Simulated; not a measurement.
Results of a calculation; reference values are marked as such.
The mean radii <r> (bohr) of the occupied orbitals of an atom or ion are listed with their occupations. Code: a radial shooting solver on a logarithmic mesh with Libxc functionals. Model: Dirac Kohn-Sham, PBE, spin-unpolarised, spherical densities, point nucleus.

| orbital | occ. | <r> |
|---|---|---|
| 1s1/2 | 2 | 0.01257 |
| 2s1/2 | 2 | 0.05189 |
| 2p1/2 | 2 | 0.04172 |
| 2p3/2 | 4 | 0.05264 |
| 3s1/2 | 2 | 0.1340 |
| 3p1/2 | 2 | 0.1254 |
| 3p3/2 | 4 | 0.1439 |
| 3d3/2 | 4 | 0.1235 |
| 3d5/2 | 6 | 0.1289 |
| 4s1/2 | 2 | 0.2696 |
| 4p1/2 | 2 | 0.2645 |
| 4p3/2 | 4 | 0.2916 |
| 4d3/2 | 0.8 | 0.2779 |
| 4d5/2 | 1.2 | 0.2851 |

Name the element and its charge. Open shells, if any, are shared by 2j + 1.

Answer. Z = 97, berkelium, charge +59: Bk59+ in [Kr] 4d2. The 1s radius gives Z: for a bare nucleus <r> = (2 gamma + 1)/(2Z) with gamma = sqrt(1 - (Z/c)^2), 0.01244 bohr for Z = 97, and screening makes it slightly larger (0.01257 here). The occupations add up to 38, and the charge is Z minus that.

Timing: the calculation behind this took 0.09 s of wall time on one thread (processor not recorded).
